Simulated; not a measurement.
CH₆GaInO, SMILES `[CH3][GaH][O][InH2]`. Total charge 0; spin multiplicity 1. In takes the def2 core potential.

```xyz
10

C    -0.8262   -0.3255   -1.5294
Ga   -0.2686   -1.3388    0.0633
O     0.4711   -0.4694    1.4297
In    1.1389    1.3765    1.6920
H    -0.3641    0.6626   -1.5598
H    -0.5724   -0.8647   -2.4448
H    -1.9123   -0.1940   -1.5210
H    -0.4315   -2.8828    0.2834
H     1.2304    2.3284    0.2644
H     1.5348    1.7076    3.3222
```

Problem. What are the harmonic wavenumbers in cm⁻¹ at PBE0-D4/def2-TZVP (finite differences of forces, unscaled)? (An estimate is asked.)

Solution. The program gave: 31, 54, 69, 103, 173, 371, 420, 438, 538, 556, 571, 602, 703, 761, 840, 1221, 1447, 1450, 1825, 1857, 1967, 3048, 3127, 3148.

Problem. Is this a minimum?

Solution. Yes, all 24 modes are real.

Problem. Give the ideal-gas thermochemistry at 298.15 K and 1 bar (rigid rotor, harmonic oscillator; point group C1, symmetry number 1).

Solution. Zero-point energy 151.4 kJ/mol; H(298) − E = 176.5 kJ/mol; entropy 405.3 J/(mol·K), of which translation 176.0, rotation 120.2, vibration 109.0; G(298) − E = 55.6 kJ/mol. Modes under 100 cm⁻¹ are hindered rotations or soft bends, so the harmonic entropy is rough.

Problem. Rotational constants (cm⁻¹)?

Solution. 0.2389, 0.0268, 0.02424.

Wall times of runs on this molecule (10 atoms): PBE0-D4/def2-TZVP vibrational analysis, 2.8 min; PBE0-D4/def2-TZVP relaxation, 4.5 min. They ran on 4 threads of Arm Neoverse V1. The hosts were shared with other jobs. The program was a development build.
